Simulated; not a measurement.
Input file:

```yaml
crystal:
  periodic: [false, false, false]
  atoms:
    - { symbol: C, position_ang: [-2.034208, 0.913002, -0.650367] }
    - { symbol: Si, position_ang: [-1.015077, 0.262633, 0.82619] }
    - { symbol: F, position_ang: [-1.326426, 1.264911, 2.117508] }
    - { symbol: F, position_ang: [-1.695046, -1.183113, 1.293615] }
    - { symbol: Al, position_ang: [1.258599, 0.09974, 0.319566] }
    - { symbol: B, position_ang: [3.050002, -0.365905, -0.162231] }
    - { symbol: "N", position_ang: [2.116081, -1.41668, -0.107549] }
    - { symbol: H, position_ang: [-3.095501, 1.049057, -0.382323] }
    - { symbol: H, position_ang: [-1.651605, 1.886172, -1.002088] }
    - { symbol: H, position_ang: [-1.992667, 0.21307, -1.502218] }
    - { symbol: H, position_ang: [4.197785, -0.325449, -0.41861] }
    - { symbol: H, position_ang: [2.265163, -2.452637, -0.297492] }
magnetization:
  spin_polarized: true
basis:
  gaussian: { orbitals: STO-3G }
hamiltonian:
  xc: pbe
  dispersion: d4
md:
  timestep: 0.5
  n_steps: 97
  ensemble: nvt_nose_hoover
  temperature: 700.0
  initial_velocities: maxwell_boltzmann
  seed: 967485
```

Command:

```bash
$ dft run input.yaml --threads 1 --pin off --max-ram 2048MiB --backend cpu --events-out ev --progress --plain --runs-dir out
```

Hardware: 1 thread of Intel(R) Xeon(R) Platinum 8259CL CPU @ 2.50GHz (Skylake/Cascade Lake), on a shared host.

Problem. Roughly how long does this run take, and how much memory?

Solution. 9.5 min, with a peak of 0.15 GiB, for 98 ionic steps.
